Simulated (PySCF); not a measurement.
Geometry:
| atom | x (Å) | y (Å) | z (Å) |
| --- | --- | --- | --- |
| Ti1 | -1.485 | 0.012 | -1.264 |
| O2 | -1.164 | 0.030 | 0.921 |
| C3 | -0.819 | -1.121 | 1.698 |
| C4 | -1.009 | -0.679 | 3.137 |
| C5 | -2.179 | 0.291 | 3.011 |
| C6 | -1.862 | 1.006 | 1.710 |
| H7 | 0.210 | -1.411 | 1.443 |
| H8 | -1.486 | -1.952 | 1.420 |
| H9 | -1.208 | -1.524 | 3.812 |
| H10 | -0.113 | -0.154 | 3.504 |
| H11 | -3.126 | -0.263 | 2.917 |
| H12 | -2.274 | 0.984 | 3.859 |
| H13 | -2.748 | 1.330 | 1.150 |
| H14 | -1.199 | 1.874 | 1.855 |
| F15 | -1.489 | -0.012 | -3.013 |
| O16 | 0.711 | 0.012 | -1.358 |
| C17 | 1.547 | 1.146 | -1.111 |
| C18 | 2.949 | 0.655 | -1.421 |
| C19 | 2.690 | -0.331 | -2.557 |
| C20 | 1.395 | -0.993 | -2.121 |
| H21 | 1.393 | 1.463 | -0.071 |
| H22 | 1.234 | 1.971 | -1.771 |
| H23 | 3.629 | 1.473 | -1.696 |
| H24 | 3.378 | 0.135 | -0.549 |
| H25 | 2.543 | 0.211 | -3.505 |
| H26 | 3.503 | -1.056 | -2.705 |
| H27 | 0.743 | -1.292 | -2.954 |
| H28 | 1.559 | -1.868 | -1.473 |
| F29 | -3.204 | 0.027 | -0.918 |
| F30 | -1.154 | 1.749 | -0.972 |
| F31 | -1.126 | -1.723 | -0.984 |

One conformer, fast rotation and ring inversion assumed for equivalent nuclei, no solvent, non-relativistic. Geometry from PBE0-D3(BJ)/def2-SVP; shielding tensors at B3LYP/pcSseg-1 (pcSseg-2 on Ti) (GIAO); PySCF 2.14.

δ = σ(ref) − σ, references computed at the same level: 13C (σ = 179.24 ppm), 1H (σ = 31.38 ppm) against TMS; 49Ti (σ = -1001.30 ppm) vs TiCl4; 17O (σ = 334.04 ppm) against H2O; CFCl3 for 19F (σ = 171.94 ppm).

| atoms | nucleus | count | δ (ppm) |
| --- | --- | --- | --- |
| F15/F29 | 19F | 2 | 300.7 |
| F30/F31 | 19F | 2 | ? |
| C4/C5/C18/C19 | 13C | 4 | 29.2 |
| Ti1 | 49Ti | 1 | -1079 |
| C3/C6/C17/C20 | 13C | 4 | ? |
| H7/H8/H13/H14/H21/H22/H27/H28 | 1H | 8 | 4.09 |
| O2/O16 | 17O | 2 | 86.2 |
| H9/H10/H11/H12/H23/H24/H25/H26 | 1H | 8 | 1.79 |

Estimate the values marked ?.

Answers


- C3/C6/C17/C20: 73.3 ppm, carbon bonded to C, O, 2 H
- F30/F31: 231.5 ppm, fluorine bonded to Ti

Shifts are as computed, not scaled to solution data. Of 1313 compounds with measured shifts, 239 miss one by over three times the rms of a fit or turn the order of signals round; such compounds aren't used in these exercises. Unscaled 19F shifts against computed CFCl3 carry errors that often reach 10 to 50 ppm. Experimental scales use liquid or dissolved standards, which lie at an offset from isolated H2O (liquid H2O: subtract about 36 ppm).

The B3LYP/pcSseg-1 Ti:pcSseg-2 NMR shielding run behind this (31 atoms in its input) needed 2.7 min of wall time on 2 threads of Intel Xeon Platinum 8488C, with a peak memory of 3.7 GiB. The host was shared with other jobs, which can slow a run.
